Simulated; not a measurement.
Species: Ac+. Configuration: [Rn] 7s2. Calculated with a radial shooting solver on a logarithmic mesh with Libxc functionals: scalar-relativistic Kohn-Sham, exchange-only B88, spin-polarised, spherical densities, finite nucleus; Fermi nuclear charge, rms radius 5.6697 fm.

Unscreened Slater integrals over Kohn-Sham orbitals (hartree). They are taken over the spin-up orbitals.

F0(7s,7s): 0.22541
F0(7s,6p): 0.27409
G1(7s,6p): 0.028411
F0(7s,6s): 0.28089
G0(7s,6s): 0.012238
F0(7s,5d): 0.29254
G2(7s,5d): 0.011058
F0(6p,6p): 0.45863
F2(6p,6p): 0.25068
F0(6p,6s): 0.50065
G1(6p,6s): 0.31325
F0(6p,5d): 0.55992
F2(6p,5d): 0.18676
G1(6p,5d): 0.058386
G3(6p,5d): 0.054699
F0(6s,6s): 0.56279
F0(6s,5d): 0.66225
G2(6s,5d): 0.11971
F0(5d,5d): 0.93568
F2(5d,5d): 0.49613
F4(5d,5d): 0.33687

Run time: the run behind this took 0.32 s (wall time) on one thread (processor not recorded).
